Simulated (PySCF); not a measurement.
³³S chemical shifts

- GFN2-xTB structure
- PBE0/pcSseg-1 with gauge-including orbitals
- code: PySCF
- relativity neglected, single conformer, in vacuum, averaged over atoms made equivalent by symmetry, fast rotation or ring inversion

Shieldings were converted by a linear fit to measured shifts: ³³S: δ = 158.28 − 0.937σ (rms 33.3 ppm, 20 shifts vs sulfate, solution or neat liquid). A few per cent of atoms miss by over 2 rms, more outside the fitted compound classes.

(1) Give the ³³S shifts of `CSc1cn(C)nn1`.

(2) Order these by ³³S shift, lowest first.
A. Cc1cpc(C)s1
B. C[C@@H](F)[SiH2][Si@H]([SiH3])S
C. CSc1cnn(C)n1
D. C[SiH2]CS[Si@@H](F)[SiH3]
E. S=[PH]1C=CCC=C1
F. Fc1ncsn1

Answers

(1) 
| compound | environment | δ (ppm) |
| --- | --- | --- |
| CSc1cn(C)nn1 | sulfide sulfur | -350 |

(2) B (-572 ppm, sulfur bonded to Si, H), E (-517 ppm, sulfur bonded to P), D (-415 ppm, sulfur bonded to C, Si), C (-347 ppm, sulfide sulfur), A (5 ppm, aromatic ring sulfur), F (75 ppm, aromatic ring sulfur).

Timing: 7 timed runs behind this (PBE0/pcSseg-1 NMR shielding; inputs of 7 to 18 atoms) took 7.1 to 79 s of wall time each (median 61 s), on one thread of Arm Neoverse N1 or Arm Neoverse V1 (where recorded). Some hosts were shared, so the times are rough.
